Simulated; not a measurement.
Species: the radium ion Ra13+. Configuration: [Xe] 4f14 5d7.

Calculated with a radial shooting solver on a logarithmic mesh with Libxc functionals: non-relativistic Kohn-Sham, TPSS, spin-polarised, spherical densities, point nucleus; open shells are filled with parallel spins first (spin-orbit coupling, left out, can overturn this in heavy ions); meta-GGA in the generalised Kohn-Sham scheme; relativity is left out, which matters for an element this heavy.

Energy parts (hartree):
total: -23049.1889
kinetic: 23044.7247
electron-nucleus: -54132.9453
Hartree: 8436.3229
exchange-correlation: -397.2913

Orbitals (lengths in bohr, moments of r in powers of bohr; <r^-3> diverges for s and p1/2; r(90%) holds 90 % of the orbital's charge):
orbital  occ.  eigenvalue (hartree)  <1/r>  r(90%)  <r^-3>      <r^2>
1s down     1             -3374.612  87.46  0.0305       -  0.0003945
1s up       1             -3374.612  87.46  0.0305       -  0.0003945
2s up       1             -585.5014  20.69   0.110       -   0.006082
2s down     1             -585.4777  20.69   0.110       -   0.006082
2p up       3             -565.5998  20.73  0.0980   24470   0.004473
2p down     3             -565.5822  20.73  0.0980   24470   0.004473
3s up       1             -150.5796  8.114   0.262       -    0.03691
3s down     1             -150.5718  8.115   0.262       -    0.03691
3p up       3             -140.9780  8.073   0.254    5479    0.03377
3p down     3             -140.9694  8.073   0.254    5479    0.03377
3d up       5             -123.1201  8.016   0.229   991.3    0.02569
3d down     5             -123.1032  8.016   0.229   991.2    0.02569
4s up       1             -42.34614  3.640   0.552       -     0.1686
4s down     1             -42.33466  3.639   0.551       -     0.1686
4p up       3             -37.98952  3.559   0.558    1379     0.1703
4p down     3             -37.97535  3.558   0.558    1378     0.1702
4d up       5             -29.92060  3.400   0.571   227.0     0.1715
4d down     5             -29.89998  3.400   0.571   226.9     0.1714
4f up       7             -18.84610  3.142   0.588   56.32     0.1682
4f down     7             -18.82088  3.144   0.587   56.38     0.1677
5s up       1             -14.52383  1.679    1.12       -     0.7150
5s down     1             -14.39429  1.683    1.12       -     0.7137
5p up       3             -12.86568  1.599    1.18   325.0     0.7772
5p down     3             -12.73346  1.601    1.18   326.9     0.7767
5d up       5              -9.96406  1.431    1.31   46.40     0.9424
5d down     2              -9.83223  1.430    1.31   46.43     0.9460

The highest occupied level is 5d down at -267.55 eV. The electron density at the nucleus is 4.911e+05 e/bohr^3. For comparison, the ionisation energy in NIST's Atomic Spectra Database is 274 eV (theoretical). In exact Kohn-Sham theory the highest level is minus the ionisation energy, but local and semilocal functionals leave it too shallow, through self-interaction and a potential that decays too fast; potentials with the right tail come closer. Summed over all electrons, <r^2> = 18.69 bohr^2, which gives a Langevin (diamagnetic) susceptibility term of -14.8 x 10^-6 cm^3/mol. Spin moment in Bohr magnetons: 3.

Time and hardware: the calculation behind this took 0.22 s of wall time on one thread (processor not recorded).
